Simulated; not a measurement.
Values are calculated unless marked as measured or tabulated.
All-electron atom: the technetium ion Tc2+ in [Kr] 4d5.

Code: a radial shooting solver on a logarithmic mesh with Libxc functionals. Model: scalar-relativistic Kohn-Sham, SCAN, spin-polarised, spherical densities, finite nucleus; open shells are filled with parallel spins first (spin-orbit coupling, left out, can overturn this in heavy ions); meta-GGA in the generalised Kohn-Sham scheme; Fermi nuclear charge, rms radius 4.4112 fm.

Energy parts (eV):
| part | energy |
|---|---|
| total | -116623.655 |
| kinetic | 120425.903 |
| electron-nucleus | -280400.524 |
| Hartree | 46858.567 |
| exchange-correlation | -3507.601 |

Orbitals (lengths in bohr, moments of r in powers of bohr; <r^-3> diverges for s and p1/2; r(90%) holds 90 % of the orbital's charge):
| orbital | occ. | eigenvalue (eV) | <r^-3> | r(90%) | <r^2> | <r> |
|---|---|---|---|---|---|---|
| 1s down | 1 | -20928.73 | - | 0.0614 | 0.001587 | 0.03429 |
| 1s up | 1 | -20928.72 | - | 0.0614 | 0.001587 | 0.03429 |
| 2s up | 1 | -3013.353 | - | 0.231 | 0.02635 | 0.1495 |
| 2s down | 1 | -3012.572 | - | 0.231 | 0.02634 | 0.1495 |
| 2p up | 3 | -2695.279 | 2769 | 0.212 | 0.02077 | 0.1304 |
| 2p down | 3 | -2694.677 | 2770 | 0.212 | 0.02077 | 0.1304 |
| 3s up | 1 | -543.5527 | - | 0.611 | 0.1965 | 0.4142 |
| 3s down | 1 | -543.2340 | - | 0.611 | 0.1966 | 0.4144 |
| 3p up | 3 | -438.1425 | 469.9 | 0.627 | 0.2010 | 0.4157 |
| 3p down | 3 | -437.7409 | 469.2 | 0.627 | 0.2010 | 0.4157 |
| 3d up | 5 | -268.5569 | 62.62 | 0.636 | 0.1911 | 0.3990 |
| 3d down | 5 | -267.8128 | 62.56 | 0.636 | 0.1909 | 0.3990 |
| 4s up | 1 | -93.2193 | - | 1.55 | 1.286 | 1.066 |
| 4s down | 1 | -88.9704 | - | 1.54 | 1.264 | 1.056 |
| 4p up | 3 | -64.5428 | 67.56 | 1.74 | 1.583 | 1.177 |
| 4p down | 3 | -59.8536 | 70.32 | 1.72 | 1.553 | 1.165 |
| 4d up | 5 | -24.0950 | 5.248 | 2.49 | 3.014 | 1.594 |

The highest occupied level is 4d up at -24.095 eV. The density falls to 0.001 e/bohr^3 at r = 3.49 bohr. The electron density at the nucleus is 1.022e+05 e/bohr^3 (large components only). Spin moment in Bohr magnetons: 5. Summed over all electrons, <r^2> = 30.72 bohr^2, which gives a Langevin (diamagnetic) susceptibility term of -24.3 x 10^-6 cm^3/mol. The spin density at the nucleus is -5.409 e/bohr^3 (1s -0.083, 2s -1.435, 3s 1.364, 4s -5.256).

Empty levels of this run are not shown, since the potential may be unsettled where no density lies.

Time and hardware: the run behind this needed 0.27 s (wall time) on one thread (processor not recorded).
